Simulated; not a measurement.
Reactions of CH$_{5}$BSe (`B[Se]C`).

Program: an electronic-structure code. Geometries: PBE0-D4/def2-TZVP. ΔE: electronic, gas phase. CCSD(T)/CBS is the MP2 limit (def2-TZVPP, def2-QZVPP) plus CCSD(T) − MP2 in def2-TZVPP, frozen cores. This one scheme is used for every species. Functionals use def2-TZVPP. For Br, Ga, Ge, Se outer-core shells are correlated without core-valence functions, which leaves a few kJ/mol of doubt a bond. Scalar relativity is left out up to krypton. One conformer a species, not always the lowest.

| reaction | PBE0-D4 (kcal/mol) | ωB97M-V (kcal/mol) | PBE-D4 (kcal/mol) | CCSD(T)/CBS(def2) (kcal/mol) |
| --- | --- | --- | --- | --- |
| `B[Se]C` + `[CH3][GeH2][Cl]` → `[CH3][GeH]([CH3])[Cl]` + `B[SeH]` | -9.0 | -9.5 | -8.3 | -9.6 |
| `B[Se]C` + `[SiH3][SiH2]N[SiH2]Cl` → `BN([SiH2][SiH3])[SiH2]Cl` + `C[SeH]` | -4.5 | -6.3 | -3.7 | -5.0 |
| `B[Se]C` + `CCO` → `B[Se]C(C)O` + CH₄ | -5.7 | -5.4 | -6.8 | -5.8 |
| `B[Se]C` + `CC=O` → `C[Se]C(C)=O` + BH₃ | 25.4 | 24.9 | 24.4 | 25.4 |
| `B[Se]C` + `N=C=N` → `BN=C=N` + `C[SeH]` | -4.2 | -4.7 | -3.7 | -2.8 |
| `B[Se]C` + `[F][GaH2]` → `C[Se][GaH][F]` + BH₃ | 0.2 | -0.4 | 1.9 | -1.1 |
| `B[Se]C` + `C[Se][SiH3]` → `C[Se][SiH2][Se]C` + BH₃ | 9.8 | 9.1 | 11.3 | 9.0 |
| `B[Se]C` + `[CH3][AlH][SH]` → `B[Se][CH2][AlH][SH]` + CH₄ | -5.4 | -4.5 | -5.6 | -5.5 |
| `B[Se]C` + HBr → `BBr` + `C[SeH]` | 3.7 | 2.6 | 4.6 | 3.2 |
| `B[Se]C` + `[BH2][AlH2]` → `C[Se][BH][AlH2]` + BH₃ | -2.0 | -1.8 | -1.9 | -2.4 |

Largest T1 diagnostic: 0.017, for `N=C=N`.

Wall-clock times of runs on species here (2 to 15 atoms): PBE-D4/def2-TZVPP single point (25 runs), 0.3 to 5.5 s each on 2 to 4 threads, plus one NVIDIA H100 GPU for 2 of the runs; PBE0-D4/def2-TZVP vibrational analysis (19 runs), 1.7 s to 6.3 min each on 2 to 4 threads. They ran on various AMD EPYC, Arm Neoverse and Intel Xeon processors (where recorded). Some hosts and some GPUs were shared, and the program was a development build.
